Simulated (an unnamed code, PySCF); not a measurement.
Gas-phase reaction R1 → P1, each structure at its B3LYP-D3(BJ)/def2-TZVP stationary point, reached from a drawn start; harmonic modes at that level show minima.
R1, H2O3S (SMILES O=S(O)O) (charge 0, multiplicity 1, Z-matrix in Å and degrees):
```
S
O 1 1.4570
O 1 1.6316 2 105.73
H 3 0.9733 1 108.75 2 -20.93
O 1 1.6316 2 105.73 4 -97.43
H 5 0.9733 1 108.75 2 20.93
```
P1, H2O3S (SMILES O=[SH](=O)O) (charge 0, multiplicity 1):
```xyz
6

O     -1.318    -0.615    -0.911
S     -0.428     0.046    -0.020
O     -0.292     1.469     0.040
O      1.023    -0.590    -0.235
H     -0.677    -0.409     1.227
H      1.693     0.098    -0.101
```

P less R. No zero-point or thermal terms. One arrangement of each flexible species, with no search for the lowest.

Correlated levels freeze the cores.

Codes used: unnamed code; PySCF for the D3/D4 terms. Each number belongs to the level named beside it.

PBE/def2-TZVPPD gives 8.35 kcal/mol for the reaction energy.

### Question
How do the other levels lie against it? Give each less PBE: PBE-D3(BJ)/def2-TZVPPD, r2SCAN/def2-TZVPPD, B3LYP/def2-TZVPPD, wB97M-V/def2-TZVPPD, B2PLYP/def2-TZVPPD, MP2/aug-cc-pV(Q+d)Z, CCSD(T)/aug-cc-pV(T+d)Z.

### Answer
PBE-D3(BJ)/def2-TZVPPD -0.11; r2SCAN/def2-TZVPPD -3.37; B3LYP/def2-TZVPPD 0.68; wB97M-V/def2-TZVPPD 1.10; B2PLYP/def2-TZVPPD -1.08; MP2/aug-cc-pV(Q+d)Z -5.11; CCSD(T)/aug-cc-pV(T+d)Z -0.94 kcal/mol. 2 of 7 lie above PBE; the widest gap is to MP2/aug-cc-pV(Q+d)Z.
